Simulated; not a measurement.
Consider the ligand exchange at a B–C bond: `BCSBO` + `BC(O)O` → `BOC(B)O` + `CSBO`.

Isolated molecules relaxed with PBE0-D4/def2-TZVP; ΔE leaves out vibrations. CBS: MP2 limit from def2 TZ/QZ plus the TZ coupled-cluster correction, frozen cores. Functionals use def2-TZVPP. One conformer a species, not always the lowest. Close contacts that the SMILES don't draw, and that count in the energies: S···B 2.14 Å in `BCSBO`; O···B 1.66 Å in `BC(O)O`; B···O 1.72 Å in `BOC(B)O`.

```
             level  ΔE (kJ/mol)  difference from CCSD(T)/CBS
            PBE-D4        -71.0                         18.6
           ωB97X-V        -94.4                         -4.8
            B2PLYP        -99.4                         -9.8
            r2SCAN        -81.4                          8.2
              PBE0        -80.6                          9.0
    MP2/def2-TZVPP        -84.4                          5.2
SCS-MP2/def2-TZVPP        -95.7                         -6.1
      HF/CBS(def2)       -143.0                        -53.4
     MP2/CBS(def2)        -84.1                          5.5
    CCSD/CBS(def2)        -98.0                         -8.4
       CCSD(T)/CBS        -89.6                            0
```

Largest T1 diagnostic among the species: 0.014.

From PBE to PBE0 (25 % exact exchange), in def2-TZVPP and without D4, ΔE moves by −6.9 kJ/mol. In def2-TZVPP, CCSD(T) changes the Hartree–Fock value by +51.8 kJ/mol (the triples alone add +8.4 kJ/mol) and MP2 changes it by +57.3 kJ/mol.

CCSD(T)/CBS has its own doubt, a few kJ/mol and more with outer-core shells, so smaller differences from it don't rank the levels.

Wall-clock times of runs on species here (9 to 11 atoms): PBE-D4/def2-TZVPP single point (4 runs), 2 to 2.6 s each; PBE0-D4/def2-TZVPP single point (4 runs), 2.1 to 2.7 s each; wB97X-V/def2-TZVPP single point (4 runs), 6 to 8 s each; PBE0-D4/def2-TZVP relaxation (4 runs), 30 to 94 s each; CCSD(T)/def2-TZVPP single point (4 runs), 57 to 99 s each; PBE0-D4/def2-TZVP vibrational analysis (3 runs), 98 s to 1.9 min each. They ran on 2 to 4 threads of Arm Neoverse V1 or Arm Neoverse V2. The hosts were shared, and the program was a development build.
